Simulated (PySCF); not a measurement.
GeFCl2Br, SMILES [F][Ge]([Cl])([Cl])[Br].

Coordinates come from a B3LYP-D3(BJ)/def2-SVP optimisation.

Computed with ωB97X/def2-TZVP in PySCF.

Isolated molecule, no solvent.

Question: Estimate the frontier levels, gap, dipole moment and polarisability. (The exact figures need the calculation; the answer reports its results.)

Answer: 
```json
{
 "highest_occupied_level": "-11.73 eV",
 "lowest_empty_level": "-0.46 eV",
 "orbital_gap": "11.27 eV",
 "dipole_moment": "1.09 D",
 "quadrupole, principal values (traceless, Buckingham form, about the centre of nuclear charge)": "-3.95, 0.94, 3.02 D·Å",
 "mean_static_polarisability": "68.7 bohr³ (10.18 Å³)",
 "polarisability_principal_values": "53.9, 72.2, 80.1 bohr³"
}
```
